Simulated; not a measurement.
A set of 12 reactions (isomerisation), with CCSD(T)/CBS values in kJ/mol:

```csv
reaction,ΔE
`N[SiH](F)C[SiH3]` → `C[SiH2]N[SiH2]F`,-45.5
`FC1CC(F)(F)C1(F)F` → `F[C@@H]1[C@@H](F)C(F)(F)[C@H]1F`,34.4
`CCNN` → `CC(N)N`,-114.6
`[CH3][GeH]([NH2])[CH]=O` → `C=C(N)[O][GeH3]`,28.9
`CB(C)[SiH2]Cl` → `BCC[SiH2]Cl`,46.3
`COB(C)O` → `CCB(O)O`,-46.5
`CO[SiH](N)[SiH3]` → `C[SiH2][SiH](N)O`,-94.5
`CBCCO` → `BC(C)(C)O`,24.5
`C=C1CC1=O` → `CC#CC=O`,-73.9
`CS[SiH2][SeH]` → `C[SiH](S)[SeH]`,-60.1
`C/C(O)=C\C=S` → `C#COCCS`,180.7
`F[SiH2]NC[SiH3]` → `CN([SiH3])[SiH2]F`,-71.0
```

Gas-phase electronic energies from the program, PBE0-D4/def2-TZVP geometries. CCSD(T)/CBS is the MP2 limit (def2-TZVPP, def2-QZVPP) plus CCSD(T) − MP2 in def2-TZVPP, frozen cores. Functionals use def2-TZVPP. B3LYP here is the variant with VWN-RPA as its local correlation; programs differ in this. For Ge, Se outer-core shells are correlated without core-valence functions, which leaves a few kJ/mol of doubt a bond. Scalar relativity is left out up to krypton. Each species was taken in one conformer, which may not be the lowest. Close contacts that the SMILES don't draw, and that count in the energies: O···B 1.66 Å in `BC(C)(C)O`.

**Question.** Give the mean, mean absolute and largest difference (level minus CCSD(T)/CBS, kJ/mol) for: PBE-D4, PBE0-D4, B3LYP-D4, ωB97X-V, ωB97M-V, B2PLYP, PBE, PBE0, B3LYP, CCSD(T)/def2-TZVPP, HF/def2-QZVPP, MP2/def2-QZVPP, SCS-MP2/def2-QZVPP, CCSD/CBS(def2). (Best estimate.)

**Answer.** The calculation gave: 
```csv
level,mean,mean absolute,largest
PBE-D4,8.1,10.4,27.2
PBE0-D4,5.8,7.8,25.6
B3LYP-D4,4.1,6.2,13.3
ωB97X-V,2.8,5.1,17.5
ωB97M-V,1.1,3.4,10.2
B2PLYP,1.2,3.0,6.2
PBE,8.1,9.8,25.3
PBE0,5.7,7.6,24.0
B3LYP,4.1,6.3,11.6
CCSD(T)/def2-TZVPP,0.3,1.3,4.1
HF/def2-QZVPP,-1.8,12.1,33.9
MP2/def2-QZVPP,-3.0,3.6,-6.5
SCS-MP2/def2-QZVPP,-2.8,3.8,-10.5
CCSD/CBS(def2),-0.7,1.9,-8.3
```

The largest T1 diagnostic in the set is 0.017, for `C/C(O)=C\C=S` (customary mark 0.02).

CCSD(T)/CBS is a level of theory with its own doubt, and the functionals carry their triple-zeta basis error, so these figures describe this set and don't rank the functionals.

Wall times of runs on species here (9 to 14 atoms): PBE-D4/def2-TZVPP single point (24 runs), 1 to 8.1 s each on 2 to 4 threads, plus one NVIDIA H100 GPU for 3 of the runs; wB97X-V/def2-TZVPP single point (24 runs), 2.5 to 17 s each on 2 to 4 threads, plus one NVIDIA H100 GPU for 3 of the runs; MP2/def2-QZVPP single point (24 runs), 5.5 to 72 s each on 2 to 4 threads, plus one NVIDIA H100 GPU for 3 of the runs; CCSD(T)/def2-TZVPP single point (24 runs), 3.6 s to 9.9 min each on 2 to 4 threads, plus one NVIDIA H100 GPU for 3 of the runs. They ran on various AMD EPYC, Arm Neoverse and Intel Xeon processors (where recorded). Some hosts and some GPUs were shared with other jobs. The program was a development build.
